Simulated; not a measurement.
The numbers below are computed, except where a source is named.
Bh+, 106 electrons, occupied as [Rn] 5f12 6d6 7s1.5 7p0.5 (fractional occupations, a model configuration).

Code: a radial shooting solver on a logarithmic mesh with Libxc functionals. Model: Dirac Kohn-Sham, BLYP, spin-unpolarised, spherical densities, finite nucleus; open shells fill j = l - 1/2 first; Fermi nuclear charge, rms radius 5.97 fm (estimated from 0.836 A^(1/3) + 0.57 fm).

Energy parts (hartree):
| part | energy |
|---|---|
| total | -41791.4392 |
| kinetic | 56867.2624 |
| electron-nucleus | -113071.1406 |
| Hartree | 15053.5046 |
| exchange-correlation | -641.0657 |

Orbitals (lengths in bohr, moments of r in powers of bohr; r(90%) holds 90 % of the orbital's charge):
\begin{tabular}{lrrr}
orbital & occ. & eigenvalue (hartree) & r(90%) \\ \hline
1s1/2 & 2 & -6221.014 & 0.0202 \\
2s1/2 & 2 & -1236.993 & 0.0706 \\
2p1/2 & 2 & -1202.483 & 0.0600 \\
2p3/2 & 4 & -894.0875 & 0.0767 \\
3s1/2 & 2 & -327.5429 & 0.172 \\
3p1/2 & 2 & -310.9385 & 0.164 \\
3p3/2 & 4 & -237.1679 & 0.195 \\
3d3/2 & 4 & -211.1089 & 0.173 \\
3d5/2 & 6 & -197.7937 & 0.181 \\
4s1/2 & 2 & -91.50471 & 0.357 \\
4p1/2 & 2 & -83.52548 & 0.355 \\
4p3/2 & 4 & -62.89864 & 0.412 \\
4d3/2 & 4 & -50.41132 & 0.411 \\
4d5/2 & 6 & -46.92360 & 0.426 \\
4f5/2 & 6 & -30.49438 & 0.412 \\
4f7/2 & 8 & -29.48860 & 0.419 \\
5s1/2 & 2 & -23.08635 & 0.699 \\
5p1/2 & 2 & -19.62186 & 0.719 \\
5p3/2 & 4 & -13.92072 & 0.836 \\
5d3/2 & 4 & -8.85098 & 0.911 \\
5d5/2 & 6 & -8.01784 & 0.948 \\
5f5/2 & 6 & -2.16433 & 1.21 \\
5f7/2 & 6 & -2.00480 & 1.24 \\
6s1/2 & 2 & -4.20541 & 1.46 \\
6p1/2 & 2 & -3.02697 & 1.59 \\
6p3/2 & 4 & -1.92329 & 1.94 \\
6d3/2 & 4 & -0.61405 & 2.77 \\
6d5/2 & 2 & -0.53056 & 2.98 \\
7s1/2 & 1.5 & -0.58384 & 3.77 \\
7p1/2 & 0.5 & -0.35414 & 4.68 \\
7p3/2 & 0 & -0.25441 & 5.81 \\
\end{tabular}

The highest occupied level is 7p1/2 at -9.637 eV. Summed over all electrons, <r^2> = 74.89 bohr^2, which gives a Langevin (diamagnetic) susceptibility term of -59.3 x 10^-6 cm^3/mol. The electron density at the nucleus is 2.245e+07 e/bohr^3. The density falls to 0.001 e/bohr^3 at r = 4.39 bohr.

Time and hardware: the run behind this needed 0.16 s (wall time) on one thread (processor not recorded).
